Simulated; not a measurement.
Reactions of C₄H₁₀O₃, SMILES `OCCOCCO`.

Isolated molecules relaxed with PBE0-D4/def2-TZVP; ΔE leaves out vibrations. CBS: MP2 limit from def2 TZ/QZ plus the TZ coupled-cluster correction, frozen cores. This one scheme is used for every species. Functionals use def2-TZVPP. For Ge outer-core shells are correlated without core-valence functions, which leaves a few kJ/mol of doubt a bond. Scalar relativity is left out up to krypton. One conformer a species, not always the lowest.

```tsv
reaction	ωB97X-V (kcal/mol)	MP2/CBS(def2) (kcal/mol)
`OCCOCCO` + CH₃OH → `COCCO` + `OCCO`	-2.8	-2.6
`OCCOCCO` + `NBF` → `OCNBF` + `COCCO`	5.3	6.0
`OCCOCCO` + `CBN` → `CBNCO` + `COCCO`	2.6	3.1
`OCCOCCO` + `NCN` → `NCNCO` + `COCCO`	0.1	0.8
`OCCOCCO` + `[NH2][GeH3]` → `OC[NH][GeH3]` + `COCCO`	3.8	4.2
```

Task: Give the CCSD(T)/CBS values in the same order. (Best estimate.)

Result: The calculation gave: -2.5, 5.9, 3.1, 1.0, 4.3 kcal/mol.

Largest T1 diagnostic: 0.012, for `NBF`.

Wall-clock times of runs on species here: PBE0-D4/def2-TZVP vibrational analysis (5 runs), 11 to 65 s each. They ran on 2 threads of Arm Neoverse V1 (where recorded). Some shared hosts; development build.
